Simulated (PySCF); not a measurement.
CN, charge +1, singlet, at a GFN2-xTB geometry (a state made from the parent by changing its charge), with bond 1-2 at 1.3 times its length; PySCF with CAMB3LYP/def2-SV(P).

The PySCF input:
```python
from pyscf import gto, scf, dft

mol = gto.M(
    atom='''
C     0.00000000    0.00000000   -0.92396584
N     0.00000000    0.00000000    0.50860505
''',
    basis='def2-sv(p)',
    charge=1,
    verbose=4,
)

mf = dft.RKS(mol)
mf.xc = 'camb3lyp'
mf.diis = False
mf.damp = 0.6
mf.diis_start_cycle = 200
mf.max_cycle = 150
mf.kernel()
mf.analyze()
```

### Question
What does PySCF print? Leave out banner, timings and long lists.

### Answer

```
PySCF version 2.14.0

[INPUT] verbose = 4
[INPUT] num. atoms = 2
[INPUT] num. electrons = 12
[INPUT] charge = 1
[INPUT] spin (= nelec alpha-beta = 2S) = 0
[INPUT] symmetry False subgroup None
[INPUT] Mole.unit = angstrom
[INPUT] Symbol           X                Y                Z      unit          X                Y                Z       unit  Magmom
[...]
nuclear repulsion = 15.5143755982924
number of shells = 12
number of NR pGTOs = 48
number of NR cGTOs = 28
basis = def2-sv(p)
ecp = {}

******** <class 'pyscf.dft.rks.RKS'> ********
method = RKS
initial guess = minao
damping factor = 0.6
level_shift factor = 0
DIIS disabled
SCF conv_tol = 1e-09
SCF conv_tol_grad = None
SCF max_cycles = 150
direct_scf = True
direct_scf_tol = 1e-13
XC library pyscf.dft.libxc version 7.1.2
    S. Lehtola, C. Steigemann, M. J. T. Oliveira, and M. A. L. Marques,  SoftwareX 7, 1–5 (2018)
XC functionals = camb3lyp
    T. Yanai, D. P. Tew, and N. C. Handy,  Chem. Phys. Lett. 393, 51 (2004)
radial grids:
    Treutler-Ahlrichs [JCP 102, 346 (1995); DOI:10.1063/1.469408] (M4) radial grids

becke partition: Becke, JCP 88, 2547 (1988); DOI:10.1063/1.454033
pruning grids: <function nwchem_prune>
grids dens level: 3
symmetrized grids: False
atomic radii adjust function: <function treutler_atomic_radii_adjust>
small_rho_cutoff = 0
Set gradient conv threshold to 3.16228e-05
Initial guess from minao.
tot grids = 28024
init E= -92.2335744061409
[...]
cycle= 1 E= -91.818881531762  delta_E= 0.415  |g|= 0.607  |ddm|= 1.59
[...]
cycle= 2 E= -91.8502785379237  delta_E= -0.0314  |g|= 0.64  |ddm|= 0.712
[...]
cycle= 3 E= -91.8347500963339  delta_E= 0.0155  |g|= 0.669  |ddm|= 0.713
[...]
cycle= 4 E= -91.8077236880024  delta_E= 0.027  |g|= 0.785  |ddm|= 0.809
[...]
cycle= 5 E= -91.7950470882657  delta_E= 0.0127  |g|= 0.801  |ddm|= 0.87
[...]
cycle= 6 E= -91.7793656304292  delta_E= 0.0157  |g|= 0.864  |ddm|= 0.91
[...]
cycle= 7 E= -91.7772842111719  delta_E= 0.00208  |g|= 0.851  |ddm|= 0.936
[...]
cycle= 8 E= -91.7693245213318  delta_E= 0.00796  |g|= 0.891  |ddm|= 0.948
[...]
cycle= 9 E= -91.7719067767633  delta_E= -0.00258  |g|= 0.865  |ddm|= 0.957
[...]
cycle= 10 E= -91.7668894189726  delta_E= 0.00502  |g|= 0.897  |ddm|= 0.958
[...]
cycle= 11 E= -91.7709483671341  delta_E= -0.00406  |g|= 0.868  |ddm|= 0.961
[...]
cycle= 12 E= -91.7668062262819  delta_E= 0.00414  |g|= 0.898  |ddm|= 0.96
[...]
cycle= 13 E= -91.7712054180132  delta_E= -0.0044  |g|= 0.868  |ddm|= 0.96
[...]
cycle= 14 E= -91.7672529728283  delta_E= 0.00395  |g|= 0.897  |ddm|= 0.959
[...]
cycle= 15 E= -91.7716643422623  delta_E= -0.00441  |g|= 0.867  |ddm|= 0.958
[...]
cycle= 16 E= -91.7677135401025  delta_E= 0.00395  |g|= 0.895  |ddm|= 0.957
[...]
cycle= 17 E= -91.7720684264922  delta_E= -0.00435  |g|= 0.866  |ddm|= 0.957
[...]
cycle= 18 E= -91.7680838815871  delta_E= 0.00398  |g|= 0.895  |ddm|= 0.956
[...]
cycle= 19 E= -91.7723836408839  delta_E= -0.0043  |g|= 0.865  |ddm|= 0.956
[...]
cycle= 20 E= -91.7683692148701  delta_E= 0.00401  |g|= 0.894  |ddm|= 0.956
[...]
cycle= 21 E= -91.7726280940341  delta_E= -0.00426  |g|= 0.865  |ddm|= 0.955
[...]
cycle= 22 E= -91.7685938424593  delta_E= 0.00403  |g|= 0.893  |ddm|= 0.955
[...]
cycle= 23 E= -91.7728244667471  delta_E= -0.00423  |g|= 0.864  |ddm|= 0.955
[...]
cycle= 24 E= -91.7687786890577  delta_E= 0.00405  |g|= 0.893  |ddm|= 0.954
[...]
cycle= 25 E= -91.7729898369834  delta_E= -0.00421  |g|= 0.864  |ddm|= 0.954
[...]
cycle= 26 E= -91.7689381325099  delta_E= 0.00405  |g|= 0.892  |ddm|= 0.954
[...]
cycle= 27 E= -91.7731354325003  delta_E= -0.0042  |g|= 0.864  |ddm|= 0.954
[...]
cycle= 28 E= -91.7690813120241  delta_E= 0.00405  |g|= 0.892  |ddm|= 0.954
[...]
cycle= 29 E= -91.773268268391  delta_E= -0.00419  |g|= 0.863  |ddm|= 0.953
[...]
cycle= 30 E= -91.7692138656345  delta_E= 0.00405  |g|= 0.892  |ddm|= 0.953
[...]
cycle= 31 E= -91.7733926460864  delta_E= -0.00418  |g|= 0.863  |ddm|= 0.953
[...]
[...]
[...]
cycle= 113 E= -91.776848848041  delta_E= -0.00403  |g|= 0.855  |ddm|= 0.944
[...]
cycle= 114 E= -91.772884855345  delta_E= 0.00396  |g|= 0.883  |ddm|= 0.944
[...]
cycle= 115 E= -91.776909035704  delta_E= -0.00402  |g|= 0.855  |ddm|= 0.944
[...]
cycle= 116 E= -91.7729466663065  delta_E= 0.00396  |g|= 0.883  |ddm|= 0.944
[...]
cycle= 117 E= -91.7769683367128  delta_E= -0.00402  |g|= 0.854  |ddm|= 0.943
[...]
cycle= 118 E= -91.7730075667238  delta_E= 0.00396  |g|= 0.882  |ddm|= 0.943
[...]
cycle= 119 E= -91.7770267648187  delta_E= -0.00402  |g|= 0.854  |ddm|= 0.943
[...]
cycle= 120 E= -91.7730675707177  delta_E= 0.00396  |g|= 0.882  |ddm|= 0.943
[...]
cycle= 121 E= -91.77708433354  delta_E= -0.00402  |g|= 0.854  |ddm|= 0.943
[...]
cycle= 122 E= -91.7731266921699  delta_E= 0.00396  |g|= 0.882  |ddm|= 0.943
[...]
cycle= 123 E= -91.7771410561669  delta_E= -0.00401  |g|= 0.854  |ddm|= 0.943
[...]
cycle= 124 E= -91.773184944728  delta_E= 0.00396  |g|= 0.882  |ddm|= 0.943
[...]
cycle= 125 E= -91.7771969457651  delta_E= -0.00401  |g|= 0.854  |ddm|= 0.943
[...]
cycle= 126 E= -91.773242341809  delta_E= 0.00395  |g|= 0.882  |ddm|= 0.943
[...]
cycle= 127 E= -91.7772520151806  delta_E= -0.00401  |g|= 0.854  |ddm|= 0.943
[...]
cycle= 128 E= -91.7732988966046  delta_E= 0.00395  |g|= 0.882  |ddm|= 0.943
[...]
cycle= 129 E= -91.7773062770442  delta_E= -0.00401  |g|= 0.854  |ddm|= 0.943
[...]
cycle= 130 E= -91.7733546220854  delta_E= 0.00395  |g|= 0.882  |ddm|= 0.942
[...]
cycle= 131 E= -91.7773597437749  delta_E= -0.00401  |g|= 0.853  |ddm|= 0.942
[...]
cycle= 132 E= -91.7734095310042  delta_E= 0.00395  |g|= 0.881  |ddm|= 0.942
[...]
cycle= 133 E= -91.7774124275844  delta_E= -0.004  |g|= 0.853  |ddm|= 0.942
[...]
cycle= 134 E= -91.7734636359015  delta_E= 0.00395  |g|= 0.881  |ddm|= 0.942
[...]
cycle= 135 E= -91.777464340481  delta_E= -0.004  |g|= 0.853  |ddm|= 0.942
[...]
cycle= 136 E= -91.7735169491083  delta_E= 0.00395  |g|= 0.881  |ddm|= 0.942
[...]
cycle= 137 E= -91.7775154942732  delta_E= -0.004  |g|= 0.853  |ddm|= 0.942
[...]
cycle= 138 E= -91.7735694827512  delta_E= 0.00395  |g|= 0.881  |ddm|= 0.942
[...]
cycle= 139 E= -91.7775659005738  delta_E= -0.004  |g|= 0.853  |ddm|= 0.942
[...]
cycle= 140 E= -91.7736212487551  delta_E= 0.00394  |g|= 0.881  |ddm|= 0.942
[...]
cycle= 141 E= -91.7776155708032  delta_E= -0.00399  |g|= 0.853  |ddm|= 0.942
[...]
cycle= 142 E= -91.7736722588478  delta_E= 0.00394  |g|= 0.881  |ddm|= 0.942
[...]
cycle= 143 E= -91.7776645161932  delta_E= -0.00399  |g|= 0.853  |ddm|= 0.942
[...]
cycle= 144 E= -91.7737225245636  delta_E= 0.00394  |g|= 0.881  |ddm|= 0.941
[...]
cycle= 145 E= -91.7777127477907  delta_E= -0.00399  |g|= 0.853  |ddm|= 0.941
[...]
cycle= 146 E= -91.7737720572463  delta_E= 0.00394  |g|= 0.88  |ddm|= 0.941
[...]
cycle= 147 E= -91.7777602764605  delta_E= -0.00399  |g|= 0.852  |ddm|= 0.941
[...]
cycle= 148 E= -91.7738208680533  delta_E= 0.00394  |g|= 0.88  |ddm|= 0.941
[...]
cycle= 149 E= -91.7778071128896  delta_E= -0.00399  |g|= 0.852  |ddm|= 0.941
[...]
cycle= 150 E= -91.7738689679591  delta_E= 0.00394  |g|= 0.88  |ddm|= 0.941
SCF not converged.
SCF energy = -91.7738689679591
**** SCF Summaries ****
Total Energy =                         -91.773868967959089
Nuclear Repulsion Energy =              15.514375598292382
One-electron Energy =                 -148.952447346696204
Two-electron Energy =                   41.664202780444718
Two-electron Coulomb Energy =           53.032299137368611
DFT Exchange-Correlation Energy =      -11.368096356923891
HOMO-LUMO gap [eV] =                     3.789349595986002
**** MO energy ****
[...]
 ** Mulliken pop on meta-lowdin orthogonal AOs  **
 ** Mulliken pop  **
[...]
 ** Mulliken atomic charges  **
charge of    0C =     -0.06627
charge of    1N =      1.06627

WARN: System has nonzero charge 1; the dipole moment is origin-dependent.
Location of origin: [0. 0. 0.]

Dipole moment(X, Y, Z, Debye): -0.00000,  0.00000,  2.70931
```

Convergence was not reached.
